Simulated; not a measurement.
All-electron atom: the aluminium ion Al4+ in [He] 2s2 2p4 3s1 (not the ground configuration). Method: Dirac Kohn-Sham, BLYP, spin-unpolarised, spherical densities, point nucleus; open shells fill j = l - 1/2 first; computed with a radial shooting solver on a logarithmic mesh with Libxc functionals.

Spin-orbit splittings of the eigenvalues, e(l+1/2) - e(l-1/2), with zeta = 2 splitting/(2l+1) and mean radii in bohr:

| shell | occ. | splitting (eV) | zeta (eV) | <r> j=l-1/2 | <r> j=l+1/2 |
|---|---|---|---|---|---|
| 2p | 4 | 0.5369 | 0.3579 | 0.5410 | 0.5427 |
| 3p | 0 | 0.07680 | 0.05120 | 1.822 | 1.825 |

Timing: the run behind this took 0.05 s of wall time on one thread (processor not recorded).
